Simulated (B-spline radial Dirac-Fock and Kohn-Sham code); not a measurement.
# X-ray emission lines of Pa⁶⁷⁺

System: protactinium as Pa⁶⁷⁺, configuration [Ar] 3d6.

Input of the calculation (task.json; shells as n, l, electrons):

```json
{"items": [{
  "Z": 91,
  "q": 67,
  "cfg": [[1, 0, 2], [2, 0, 2], [2, 1, 6], [3, 0, 2], [3, 1, 6], [3, 2, 6]],
  "A": 231,
  "rrms": 5.6995,
  "do": ["binding"]
}]}
```

Command: `python xray_run.py task.json out`

The computed values come from an atomic code on a B-spline grid: Dirac-Fock energy differences between relaxed states, corrected for Breit and QED terms. A line energy is the difference of two single-hole energies; the list is a selection of electric-dipole transitions between resolved j subshells. Correlation and solid-state effects are left out.

| line | energy (eV) | wavelength (Å) |
| --- | --- | --- |
| Kβ1 (K-M3) | 109063.0 | 0.11368 |
| Kβ3 (K-M2) | 108150.1 | 0.11464 |
| Kα1 (K-L3) | 96012.0 | 0.12913 |
| Kα2 (K-L2) | 92391.6 | 0.13419 |
| Lβ3 (L1-M3) | 17435.0 | 0.71112 |
| Lβ4 (L1-M2) | 16522.1 | 0.75042 |
| Lη (L2-M1) | 15433.6 | 0.80334 |
| Lℓ (L3-M1) | 11813.2 | 1.0495 |
